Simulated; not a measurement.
Sc2+, 19 electrons, occupied as [Ar] 3d0.5 4d0.5 (fractional occupations, a model configuration).

Calculated with a radial shooting solver on a logarithmic mesh with Libxc functionals: Dirac Kohn-Sham, PBEsol, spin-unpolarised, spherical densities, point nucleus; open shells fill j = l - 1/2 first.

Energy parts (eV):
part                      energy
total                 -20740.686
kinetic                20921.340
electron-nucleus      -48951.419
Hartree                 8308.984
exchange-correlation   -1019.591

Orbitals (lengths in bohr, moments of r in powers of bohr; <r^-3> diverges for s and p1/2):
orbital,occ.,eigenvalue (eV),<r^-3>,<r^2>
1s1/2,2,-4411.353,-,0.007187
2s1/2,2,-494.1220,-,0.1399
2p1/2,2,-411.4865,-,0.1159
2p3/2,4,-406.8536,219.6,0.1177
3s1/2,2,-74.7354,-,1.310
3p1/2,2,-53.5627,-,1.534
3p3/2,4,-53.0363,25.12,1.553
3d3/2,0.5,-21.6616,1.826,2.683
3d5/2,0,-21.6209,1.809,2.693
4s1/2,0,-17.5547,-,10.35
4p1/2,0,-13.3565,-,14.50
4p3/2,0,-13.2975,2.828,14.64
4d3/2,0.5,-8.0718,0.2143,28.55
4d5/2,0,-8.0670,0.2129,28.58

The highest occupied level is 4d3/2 at -8.072 eV. The configuration is held as typed, so some empty levels lie below it. The density falls to 0.001 e/bohr^3 at r = 3.10 bohr. Summed over all electrons, <r^2> = 28.51 bohr^2, which gives a Langevin (diamagnetic) susceptibility term of -22.6 x 10^-6 cm^3/mol.

Time and hardware: the run behind this needed 0.1 s on one thread (processor not recorded).
